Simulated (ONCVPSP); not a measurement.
## Varying the ONCV potential for Es (Z = 99)

Base potential:

einsteinium (Es), optimised norm-conserving Vanderbilt (ONCV), made with ONCVPSP 4.0.1 (PBE, non-relativistic). Core [Xe] 4f14 5d10, reference 5f11 6s2 6p6 7s2. Waves: 6s+7s: rc 2.80 bohr, ncon 3, nbas 7, qcut 4.6 1/bohr, 2 projectors; 6p: rc 2.75 bohr, ncon 3, nbas 7, qcut 4.9 1/bohr, 2 projectors, debl 3 Ha; d scattering state at 0.22 Ha: rc 2.60 bohr, ncon 4, nbas 8, qcut 3.7 1/bohr, 2 projectors, debl 3.8 Ha; 5f: rc 0.90 bohr, ncon 4, nbas 8, qcut 14 1/bohr, local. Local part: the f channel. Core correction: Teter function, fcfact 4, rcfact 1.35.

In the d channel the program set the typed energies aside and used 0.050, 3.850 Ha.

Cutoffs, loose and tight: the cutoffs (Ha) at which the residual kinetic energy of the hardest occupied pseudo-wave falls to 1 and 0.1 mHa per electron. They do not see the model core or the augmentation charge, which bear on the density cutoff. Test errors are all-electron minus pseudo excitation energies from the reference, over the configurations 5f11 6s2 6p6 7s1; 5f11 6s2 6p6 7s0; 5f10 6s2 6p6 7s0; 5f10 6s2 6p6 6d1 7s1. A dash means not determined; rows that change the core or the reference have their own tests.

A true bound ghost makes a file unfit for plane-wave use even where its test errors are small: the radial tests pick states by their node count and pass the ghost by.

| change | outcome | cutoff, loose | cutoff, tight | bound ghosts | GHOST(+) flags above zero | largest test error (meV) |
| --- | --- | --- | --- | --- | --- | --- |
| base | generated, projector energies reset by the program | 91 Ha | 209 Ha | s, p | s, d | +61 |
| f: rc 0.92 | generated, projector energies reset by the program | 91 Ha | 184 Ha | s, p | s, d | +61 |
| f: rc 1.34 | generated, projector energies reset by the program | 71 Ha | 80 Ha | s, p | s, d | +61 |
| f: nproj 1; local potential polynomial inside 0.60 bohr (lpopt 5, dvloc0 0 Ha) | generated, projector energies reset by the program | 91 Ha | 209 Ha | s, p, d | p | +58 |
| core correction Teter function, fcfact 1.9, rcfact 1.35 | generated, projector energies reset by the program | 91 Ha | 209 Ha | s, p | s, d | +66 |

Timing: 4 timed runs behind this took 8.6 to 9.3 s of wall time each, on one thread (processor not recorded).
